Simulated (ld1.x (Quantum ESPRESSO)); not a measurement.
## Logarithmic derivatives: Sm (Z = 62), TM

- Element: Sm (Z = 62)
- Generator: ld1.x (Quantum ESPRESSO) 7.5
- Type: norm-conserving Troullier–Martins (Kleinman–Bylander form)
- Functional: PBE
- Relativity: scalar-relativistic
- Frozen core: [Kr] 4d10 4f6
- Valence charge: 10
- Reference configuration: 5s2 5p6 5d0 6s2 6p0
- Partial waves: 5p (bound): rc 2.05 bohr; 5d (bound, empty): rc 2.35 bohr; 5s (bound): rc 2.05 bohr
- Local potential: the s channel
- Core correction: none

Occupied shells without a wave of their own: 6s. They enter only through the test configuration that unscreens the potential.

The phase is arctan(r·u′/u) with u = r·R(r), unwrapped; energies in Ry, scanned from -5 to 5 Ry. A pole is an energy at which the radial function vanishes at the test radius. The pseudo phase is shifted by a multiple of π to meet the all-electron one at the reference energy, and phase errors are pseudo minus all-electron; the curves can meet again beyond the range given. Levels narrower than the energy grid can be missing from the lists of poles.

```csv
channel,radius (bohr),reference energy (Ry),"poles, all-electron","poles, pseudo",unbroken range about the reference energy with phases within 0.05 rad,phase error 1 Ry above the reference energy (rad)
s,2.56,-3.18,"-2.97, 4.85","-2.97, 2.88",below -0.8,-0.007
p,2.56,-1.71,-1.23,-1.23,below 1.5,-0.002
d,2.56,-0.12,1.38,1.36,below 3.9,-0.001
```

The potential misses its own reference levels by up to 0.5 eV.

Phases in the p channel:

```csv
E (Ry),all-electron,pseudo
-5.00,1.368,1.368
-4.74,1.359,1.359
-4.48,1.350,1.349
-4.22,1.338,1.338
-3.96,1.324,1.324
-3.70,1.307,1.307
-3.44,1.285,1.284
-3.18,1.255,1.254
-2.92,1.211,1.210
-2.66,1.139,1.138
-2.40,0.994,0.992
-2.14,0.564,0.561
-1.88,-0.704,-0.705
-1.62,-1.328,-1.329
-1.36,-1.518,-1.518
-1.10,-1.608,-1.609
-0.84,-1.665,-1.667
-0.58,-1.708,-1.710
-0.32,-1.745,-1.748
-0.06,-1.780,-1.784
0.20,-1.817,-1.822
0.46,-1.857,-1.865
0.72,-1.906,-1.917
0.98,-1.967,-1.985
1.24,-2.050,-2.079
1.50,-2.169,-2.219
1.76,-2.355,-2.447
2.02,-2.659,-2.825
2.28,-3.119,-3.347
2.54,-3.614,-3.807
2.80,-3.969,-4.098
3.06,-4.185,-4.271
3.32,-4.320,-4.382
3.58,-4.410,-4.457
3.84,-4.473,-4.512
4.10,-4.521,-4.553
4.36,-4.558,-4.587
4.62,-4.588,-4.614
4.88,-4.613,-4.636
```

Timing: the run behind this needed 2.7 s (wall time) on one thread (processor not recorded).
